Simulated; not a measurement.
**A barrier at the coupled-cluster level**

Start structure (C$_{2}$H$_{7}$AlCl$_{2}$, closed shell), relaxed at PBE0-D4/def2-TZVP:

Al1  (0.996, 0.477, 0.782)
Cl2  (0.142, 1.715, 2.245)
C3  (1.041, 0.992, -1.077)
Cl4  (2.106, -1.153, 1.497)
H5  (-1.544, -0.113, 0.716)
C6  (-1.487, -1.062, 0.175)
H7  (1.128, 0.122, -1.730)
H8  (1.909, 1.632, -1.263)
H9  (0.149, 1.558, -1.357)
H10  (-1.618, -0.886, -0.891)
H11  (-2.284, -1.702, 0.553)
H12  (-0.539, -1.581, 0.349)
(Å)

The step: CH₃AlCl₂ ([CH3][Al]([Cl])[Cl]) + CH₄ → C₂H₆AlCl ([CH3][Al]([CH3])[Cl]) + HCl (still joined by a long Al–Cl bond); bonds formed: Al1–C6, Cl2–H5; bonds broken: H5–C6; bonds weakened to dative contacts: Al1–Cl2. Basis: def2-TZVPP and def2-QZVPP; cores frozen in the correlated methods. Extrapolation: Hartree–Fock as exp(−7.88 √X), correlation as X^−2.97. Energies below are by CCSD(T) at an estimated basis limit (MP2 extrapolated from triple and quadruple zeta, plus CCSD(T) − MP2 in triple zeta).

Question: What are the electronic barrier and the energy of the step, from the start structure to the end structure? (An estimate is asked for; the value comes from the calculation.)

Answer: By the calculation: Barrier 192.6 kJ/mol; step energy 151.7 kJ/mol (uphill); reverse barrier, their difference, 40.9 kJ/mol. Barrier and step energy count from the start structure, the reverse barrier from the end structure.

The saddle point: One imaginary mode of 522i cm⁻¹.
| pair | start (Å) | saddle (Å) | end (Å) |
| --- | --- | --- | --- |
| Al1–C6 | 2.98 | 2.02 | 1.94 |
| Cl2–H5 | 2.92 | 1.41 | 1.30 |
| Al1–Cl2 | 2.10 | 2.47 | 2.67 |
| H5–C6 | 1.09 | 1.69 | 3.81 |

Zero-point energy (harmonic, PBE0-D4): ZPE is 222.8 kJ/mol at the start and 210.2 kJ/mol at the saddle, so the barrier goes from 192.6 to 180.1 kJ/mol.

T1 diagnostic: at most 0.009.

Labels in which every atom is bracketed show which atoms are joined, not bond orders.

For scale, one of the runs: CCSD(T)/def2-TZVPP, 286 basis functions, launched by `dft run in.yaml --threads 8 --pin off --events-out ev --progress --plain --max-ram 19148MiB`. Hardware: 8 CPU threads of an Intel Xeon Platinum 8488C, shared host. Wall time 71 s; peak host memory 8.1 GiB.
